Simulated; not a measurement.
Species: Hs11+. Configuration: [Rn] 5f11. Calculated with a radial shooting solver on a logarithmic mesh with Libxc functionals: non-relativistic Kohn-Sham, Slater X-alpha with alpha = 0.833, spin-unpolarised, spherical densities, point nucleus; relativity is left out, which matters for an element this heavy.

Unscreened Slater integrals over Kohn-Sham orbitals (eV).

integral    value
F0(6p,6p)  20.187
F2(6p,6p)  11.204
F0(6p,6s)  20.715
G1(6p,6s)  14.542
F0(6p,5f)  23.784
F2(6p,5f)  9.2085
G2(6p,5f)  3.4348
G4(6p,5f)  2.9722
F0(6p,5d)  24.335
F2(6p,5d)  8.3909
G1(6p,5d)  2.0947
G3(6p,5d)  2.1633
F0(6s,6s)  21.307
F0(6s,5f)  24.814
G3(6s,5f)  3.7777
F0(6s,5d)  25.437
G2(6s,5d)  2.5841
F0(5f,5f)  34.352
F2(5f,5f)  17.727
F4(5f,5f)  11.912
F6(5f,5f)  8.8928
F0(5f,5d)  36.380
F2(5f,5d)  18.792
F4(5f,5d)  12.682
G1(5f,5d)  23.352
G3(5f,5d)  14.827
G5(5f,5d)  10.739
F0(5d,5d)  38.864
F2(5d,5d)  20.605
F4(5d,5d)  14.160

Derived for the open shells (J is the average intra-shell exchange parameter used in DFT+U). 5f: F4/F2 = 0.672, F6/F2 = 0.502, J = (286 F2 + 195 F4 + 250 F6)/6435 = 1.494 eV.

Time and hardware: the run behind this took 0.17 s of wall time on one thread (processor not recorded).
